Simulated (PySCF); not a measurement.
Here is a job for PySCF.
```python
from pyscf import gto, scf, dft, solvent

mol = gto.M(
    atom='''
C    -1.084113   -0.013124   -0.007639
Si    0.783837    0.009489    0.005523
H    -1.476513   -0.631801   -0.824419
H    -1.501048    0.993739   -0.135159
H    -1.491473   -0.416039    0.928089
''',
    basis='6-31g',
    charge=1,
    spin=0,
    verbose=4,
)

mf = dft.RKS(mol)
mf.xc = 'm062x'
mf = mf.PCM()
mf.with_solvent.method = 'IEF-PCM'
mf.with_solvent.eps = 8.93
mf.with_solvent.lebedev_order = 11
mf.kernel()
mf.analyze()
```

### Question
What nuclear repulsion energy does M062X/6-31G, IEF-PCM(dichloromethane) in PySCF give?

### Answer
42.2939 Eh

### Question
What is the computed HOMO energy (M062X/6-31G, IEF-PCM(dichloromethane))?

### Answer
-10.71 eV

### Question
Estimate the HOMO-LUMO gap that M062X/6-31G, IEF-PCM(dichloromethane) returns for this input.

### Answer
6.83 eV
